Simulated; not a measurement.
`CB(S)C[SiH3]` + `COC1[SiH2][SiH2]1` → `COB(C)S` + `[SiH3]CC1[SiH2][SiH2]1`  (redistribution)

Isolated molecules relaxed with PBE0-D4/def2-TZVP; ΔE leaves out vibrations. CCSD(T)/CBS adds triple-zeta CCSD(T) − MP2 to the extrapolated MP2 energy (def2 sets, frozen cores). Functionals use def2-TZVPP. B3LYP here is the variant with VWN-RPA as its local correlation; programs differ in this. One conformer a species, not always the lowest.

(1) Is it downhill or uphill in electronic energy at CCSD(T)/CBS, and by how much? (Best estimate.)

(2) What do these levels give: PBE-D4, r2SCAN-D4, PBE0-D4, B3LYP-D4, ωB97X-V, ωB97M-V, CCSD(T)/def2-TZVPP, HF/def2-QZVPP, MP2/def2-QZVPP, SCS-MP2/def2-QZVPP, HF/CBS(def2), MP2/CBS(def2)? (Best estimate.)

Largest T1 diagnostic among the species: 0.013.

## Answers

(1) The program gave: Downhill: ΔE = -160.6 kJ/mol.

(2) The calculation gave: PBE-D4 -146.8, r2SCAN-D4 -153.9, PBE0-D4 -152.6, B3LYP-D4 -154.9, ωB97X-V -155.7, ωB97M-V -157.4, CCSD(T)/def2-TZVPP -160.0, HF/def2-QZVPP -164.3, MP2/def2-QZVPP -165.9, SCS-MP2/def2-QZVPP -164.5, HF/CBS(def2) -164.3, MP2/CBS(def2) -166.1 kJ/mol.

From PBE to PBE0 (25 % exact exchange), in def2-TZVPP and without D4, ΔE moves by −6.0 kJ/mol.

Wall-clock times of runs on species here: CCSD(T)/def2-TZVPP single point (4 runs), 4.3 s to 15 min each. They ran on 2 to 4 threads of various AMD EPYC, Arm Neoverse and Intel Xeon processors, plus one NVIDIA H100 GPU for one of the runs. Shared hosts and GPUs; development build.
